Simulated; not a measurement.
Calculated with an electronic-structure code (gas phase, PBE0-D4/def2-TZVP geometries, no zero-point term in ΔE). CCSD(T)/CBS is the MP2 limit (def2-TZVPP, def2-QZVPP) plus CCSD(T) − MP2 in def2-TZVPP, frozen cores. DFT in def2-TZVPP. For Br, Ga outer-core shells are correlated without core-valence functions, which leaves a few kJ/mol of doubt a bond. Scalar relativity is left out up to krypton. Each species was taken in one conformer, which may not be the lowest.

`O[CH2][GaH][Br]` + `OC(O)Cl` → `[Cl][GaH][Br]` + `OCC(O)O`  (formal exchange of groups at a Ga–C bond)

| level | ΔE (kJ/mol) |
| --- | --- |
| ωB97M-V | -186.2 |
| B2PLYP | -186.2 |
| MP2/def2-TZVPP | -190.8 |
| MP2/CBS(def2) | -186.5 |

Problem. What does CCSD(T)/CBS give? (An estimate is asked.)

Solution. Computed: -185.8 kJ/mol. The listed levels differ from it by -0.4, -0.4, -5.0, -0.7 kJ/mol.

Largest T1 diagnostic among the species: 0.011.

In def2-TZVPP, CCSD(T) changes the Hartree–Fock value by +16.5 kJ/mol (the triples alone add +2.4 kJ/mol) and MP2 changes it by +15.9 kJ/mol. From PBE to PBE0 (25 % exact exchange), in def2-TZVPP and without D4, ΔE moves by −11.0 kJ/mol.

CCSD(T)/CBS has its own doubt, a few kJ/mol and more with outer-core shells, so smaller differences from it don't rank the levels.

Wall-clock times of runs on species here (4 to 11 atoms): PBE0-D4/def2-TZVPP single point (4 runs), 2 to 3.2 s each; CCSD(T)/def2-TZVPP single point (4 runs), 11 s to 2.6 min each. They ran on 2 to 4 threads of Arm Neoverse V1 or Arm Neoverse V2 (where recorded). Some hosts were shared, so the times are rough. The program was a development build.
